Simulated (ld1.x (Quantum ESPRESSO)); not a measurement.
# An all-electron radial function and its pseudo partner (berkelium)

Columns: radius, all-electron u(r) and pseudo u(r) of the 7p shell (level -1.11 eV) of berkelium in the configuration [Rn] 5f8 6d1 7s2 7p0; PBE, scalar-relativistic, ultrasoft scheme, ld1.x (Quantum ESPRESSO) 7.5.

```csv
r (bohr),all-electron,pseudo
0.195,0.0482,-0.0011
0.390,-0.0317,-0.0043
0.585,-0.1041,-0.0099
0.780,-0.0041,-0.0180
0.975,0.1107,-0.0288
1.170,0.1723,-0.0425
1.365,0.1788,-0.0593
1.560,0.1464,-0.0794
1.755,0.0917,-0.1026
1.950,0.0267,-0.1288
2.145,-0.0407,-0.1577
2.340,-0.1059,-0.1887
2.535,-0.1662,-0.2212
2.730,-0.2206,-0.2544
2.925,-0.2685,-0.2874
3.120,-0.3101,-0.3192
3.315,-0.3454,-0.3489
3.510,-0.3748,-0.3757
3.705,-0.3986,-0.3987
3.900,-0.4173,-0.4173
4.095,-0.4312,-0.4312
4.290,-0.4409,-0.4409
4.485,-0.4469,-0.4469
4.680,-0.4495,-0.4495
4.875,-0.4493,-0.4493
5.070,-0.4466,-0.4466
```

Task: How many radial nodes do the two functions have?

Result: The all-electron 7p function has n − l − 1 = 5 (the table is too coarse to show those close to the nucleus); the pseudo-wave has 0, since the states of the same l below it are removed with the core.

Task: At about which radius was the pseudo-wave matched?

Result: 3.90 bohr, where the columns begin to agree (steps of 0.20 bohr).

Task: Is the pseudo-wave norm-conserving?

Result: No, it belongs to an ultrasoft set: the norm inside the radius is not constrained, and the difference is carried by the augmentation charge.

Timing: the run behind this took 2.9 s of wall time on one thread (processor not recorded).
